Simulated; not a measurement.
Coulomb parameter of the 5f shell of the fermium ion Fm3+ in the model configuration [Rn] 5f10 7p1, as a second difference U = [E(n + 0.5) + E(n - 0.5) - 2 E(n)] / (0.5)^2 with all orbitals relaxed. "Bare": the charge of the atom changes with n. "Screened": the 7p shell takes up the change at fixed total charge, which measures U(5f,5f) + U(7p,7p) - 2 U(5f,7p). All-electron calculation, scalar-relativistic Kohn-Sham, r2SCAN, spin-unpolarised, spherical densities, finite nucleus; meta-GGA in the generalised Kohn-Sham scheme; Fermi nuclear charge, rms radius 5.89 fm (estimated from 0.836 A^(1/3) + 0.57 fm). Program: a radial shooting solver on a logarithmic mesh with Libxc functionals.

| case | configuration | E - E(n) (eV) |
|---|---|---|
| start | [Rn] 5f10 7p1 | 0.000 |
| bare +0.5 | [Rn] 5f10.5 7p1 | -19.765 |
| bare -0.5 | [Rn] 5f9.5 7p1 | 23.898 |
| screened +0.5 | [Rn] 5f10.5 7p0.5 | -11.342 |
| screened -0.5 | [Rn] 5f9.5 7p1.5 | 12.937 |

U(bare) = 16.533 eV, U(screened by 7p) = 6.378 eV, against the Slater integral F0(5f,5f) = 24.129 eV with frozen orbitals.

Cost: 5 timed runs behind this took 0.15 to 0.17 s of wall time each (median 0.16 s), on one thread (processor not recorded).
